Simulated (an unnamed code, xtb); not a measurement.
## C4H9BSi: 4 structures ranked

4 gas-phase structures of C4H9BSi, from a drawn sample of its isomers (lower ones may exist). Each was relaxed with GFN2-xTB; where two conformers were screened, the lower at r2SCAN-D4/def2-SVP is listed:

A. `C#CBCC[SiH3]`, a singlet
B. `C#C[SiH2]B(C)C`, a singlet
C. `BC#C[SiH2]CC`, a singlet
D. `C#CB(C)C[SiH3]`, a singlet

Question: Which do you expect lowest at r2SCAN-D4/def2-SVP, and how would the others follow?

Answer: Calculated order at r2SCAN-D4/def2-SVP: D (0.0), C (48.9), B (61.5), A (83.9) kJ/mol.

Energies above the lowest of each column, in kJ/mol; the last columns are at B3LYP-D3(BJ)/def2-SVP geometries and were run for some of them only (a dash: not run or not comparable):

```json
{"structure": "D", "GFN2-xTB": "9.7", "HF/STO-3G": "0.0", "r2SCAN-D4/def2-SVP": "0.0", "B3LYP-D3(BJ)/def2-SVP": "0.0", "CCSD(T)/def2-SVP + ΔMP2/def2-TZVPP": "0.0"}
{"structure": "C", "GFN2-xTB": "0.0", "HF/STO-3G": "2.0", "r2SCAN-D4/def2-SVP": "48.9", "B3LYP-D3(BJ)/def2-SVP": "42.3", "CCSD(T)/def2-SVP + ΔMP2/def2-TZVPP": "41.4"}
{"structure": "B", "GFN2-xTB": "76.3", "HF/STO-3G": "41.3", "r2SCAN-D4/def2-SVP": "61.5", "B3LYP-D3(BJ)/def2-SVP": "55.8", "CCSD(T)/def2-SVP + ΔMP2/def2-TZVPP": "52.1"}
{"structure": "A", "GFN2-xTB": "24.2", "HF/STO-3G": "68.5", "r2SCAN-D4/def2-SVP": "83.9", "B3LYP-D3(BJ)/def2-SVP": "–", "CCSD(T)/def2-SVP + ΔMP2/def2-TZVPP": "–"}
```

CCSD(T)/def2-SVP + ΔMP2/def2-TZVPP puts D lowest of those it was run on; GFN2-xTB picks C. Flexible structures stand in one conformer each, not always the lowest. Frequencies (GFN2-xTB) were run for B, C, D alone. ΔMP2 is the change of the MP2 energy from the smaller to the larger basis.

Over these structures GFN2-xTB departs from r2SCAN-D4/def2-SVP by 33.3 kJ/mol on average once a common shift is removed. The r2SCAN-D4/def2-SVP energy: about 1.7 s on a shared host (unnamed code).

Hardware for the timed runs behind this: 4 threads of Arm Neoverse V1. The machines were shared with other jobs. The unnamed code was a development build.
